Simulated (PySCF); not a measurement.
## Correlation energy of Al (aluminium, neutral)

[Ne] 3s1 3p2, high-spin 4P determinant (an excited configuration). All numbers are calculated (PySCF 2.14, the spin-free X2C one-electron Hamiltonian (Gaussian nucleus), in x2c-TZVPPall with one added diffuse shell each of s, p, d type (6s6p4d1f, 51 functions)). Frozen: [Ne]; 3 electrons correlated.

| level | correlation energy (mhartree) |
| --- | --- |
| CCSD | -14.25 |
| (T) | -0.14 |
| CCSD(T) | -14.39 |

Diagnostics: T1 = 0.0038, D1 = 0.0087, largest double amplitude 0.055.

**Question.** Is a single reference adequate?

**Answer.** Yes: T1 lies below 0.03 and no double amplitude reaches 0.07.

Cost: the PySCF run behind this took 0.75 s (wall time) on one thread of Arm Neoverse V1. The host was shared with other jobs, which can slow a run. Work shared with other runs, such as the integrals, isn't counted.
